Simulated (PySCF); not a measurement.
F₃Zr (SMILES [F][Zr+]([F])[F]), charge +1, singlet, at a GFN2-xTB geometry (such geometries of metal compounds can be far from the true shape) (the multiplicity is a formal guess) (core potentials on Zr); M062X/def2-SVP, SS(V)PE(methanol) in PySCF.

Input for PySCF:
```python
from pyscf import gto, scf, dft, solvent

mol = gto.M(
    atom='''
Zr    0.021033    0.264685    0.080964
F     1.661865   -0.485110   -0.255791
F    -0.788985   -0.782193    1.352122
F    -0.966362    0.090924   -1.456171
''',
    basis='def2-svp',
    ecp={'Zr': 'def2-svp'},
    charge=1,
    spin=0,
    verbose=4,
)

mf = dft.RKS(mol)
mf.xc = 'm062x'
mf = mf.PCM()
mf.with_solvent.method = 'SS(V)PE'
mf.with_solvent.eps = 32.613
mf.kernel()
mf.analyze()
```

Output, abridged:

```
PySCF version 2.14.0

[INPUT] verbose = 4
[INPUT] num. atoms = 4
[INPUT] num. electrons = 38
[INPUT] charge = 1
[INPUT] spin (= nelec alpha-beta = 2S) = 0
[INPUT] symmetry False subgroup None
[INPUT] Mole.unit = angstrom
[INPUT] Symbol           X                Y                Z      unit          X                Y                Z       unit  Magmom
[...]
nuclear repulsion = 137.07092496908
number of shells = 29
number of NR pGTOs = 129
number of NR cGTOs = 73
basis = def2-svp
ecp = {'Zr': 'def2-svp'}

******** <class 'pyscf.solvent._attach_solvent.PCMRKS'> ********
method = PCMRKS
initial guess = minao
damping factor = 0
level_shift factor = 0
DIIS = <class 'pyscf.scf.diis.CDIIS'>
diis_start_cycle = 1
diis_space = 8
diis_damp = 0
SCF conv_tol = 1e-09
SCF conv_tol_grad = None
SCF max_cycles = 50
direct_scf = True
direct_scf_tol = 1e-13
XC library pyscf.dft.libxc version 7.1.2
    S. Lehtola, C. Steigemann, M. J. T. Oliveira, and M. A. L. Marques,  SoftwareX 7, 1–5 (2018)
XC functionals = m062x
    Y. Zhao and D. G. Truhlar,  Theor. Chem. Acc. 120, 215 (2008)
    Y. Zhao and D. G. Truhlar,  Theor. Chem. Acc. 120, 215 (2008)
radial grids:
    Treutler-Ahlrichs [JCP 102, 346 (1995); DOI:10.1063/1.469408] (M4) radial grids

becke partition: Becke, JCP 88, 2547 (1988); DOI:10.1063/1.454033
pruning grids: <function nwchem_prune>
grids dens level: 3
symmetrized grids: False
atomic radii adjust function: <function treutler_atomic_radii_adjust>
small_rho_cutoff = 0
******** <class 'pyscf.solvent.pcm.PCM'> (In testing) ********

WARN: PCM is an experimental feature. It is still in testing.
Features and APIs may be changed in the future.

lebedev_order = 29 (302 grids per sphere)
eps = 32.613
frozen = False
Set gradient conv threshold to 3.16228e-05
Initial guess from minao.
tot grids = 65176
PCM E_diel = -0.0568183399357835
Solvent Energy = -0.0568183399357835
init E= -340.022384332686
[...]
PCM E_diel = -0.157852045003964
Solvent Energy = -0.157852045003964
cycle= 1 E= -346.079709281385  delta_E= -6.06  |g|= 0.814  |ddm|= 3.84
[...]
PCM E_diel = -0.115072234561555
Solvent Energy = -0.115072234561555
cycle= 2 E= -345.968446308192  delta_E= 0.111  |g|= 1.15  |ddm|= 1.08
[...]
PCM E_diel = -0.142837912022851
Solvent Energy = -0.142837912022851
cycle= 3 E= -346.186432351597  delta_E= -0.218  |g|= 0.078  |ddm|= 0.716
[...]
PCM E_diel = -0.139749004615562
Solvent Energy = -0.139749004615562
cycle= 4 E= -346.187856492288  delta_E= -0.00142  |g|= 0.0137  |ddm|= 0.101
[...]
PCM E_diel = -0.13994728961578
Solvent Energy = -0.13994728961578
cycle= 5 E= -346.187895017169  delta_E= -3.85e-05  |g|= 0.00167  |ddm|= 0.0135
[...]
PCM E_diel = -0.140013283903587
Solvent Energy = -0.140013283903587
cycle= 6 E= -346.187895818786  delta_E= -8.02e-07  |g|= 0.000322  |ddm|= 0.00256
[...]
PCM E_diel = -0.140004512878604
Solvent Energy = -0.140004512878604
cycle= 7 E= -346.187895857055  delta_E= -3.83e-08  |g|= 0.000193  |ddm|= 0.000572
[...]
PCM E_diel = -0.140004601142712
Solvent Energy = -0.140004601142712
cycle= 8 E= -346.187895863685  delta_E= -6.63e-09  |g|= 6.6e-05  |ddm|= 0.000161
[...]
PCM E_diel = -0.140005192301436
Solvent Energy = -0.140005192301436
cycle= 9 E= -346.187895864713  delta_E= -1.03e-09  |g|= 6.26e-06  |ddm|= 6.56e-05
[...]
PCM E_diel = -0.140005165719941
Solvent Energy = -0.140005165719941
cycle= 10 E= -346.187895864738  delta_E= -2.5e-11  |g|= 9.92e-07  |ddm|= 1.22e-05
[...]
PCM E_diel = -0.140005181442204
Solvent Energy = -0.140005181442204
Extra cycle  E= -346.187895864739  delta_E= -1.14e-12  |g|= 4.41e-07  |ddm|= 2e-06
converged SCF energy = -346.187895864739
**** SCF Summaries ****
Total Energy =                        -346.187895864738721
Nuclear Repulsion Energy =             137.070924969080295
One-electron Energy =                 -760.341234514810367
Two-electron Energy =                  277.222418862433528
Two-electron Coulomb Energy =          314.101205281419368
DFT Exchange-Correlation Energy =      -36.878786418985840
HOMO-LUMO gap [eV] =                    12.207307493209674
**** MO energy ****
[...]
WARN: System has nonzero charge 1; the dipole moment is origin-dependent.
Location of origin: [0. 0. 0.]

Dipole moment(X, Y, Z, Debye):  0.49032,  6.22858,  1.90530
```
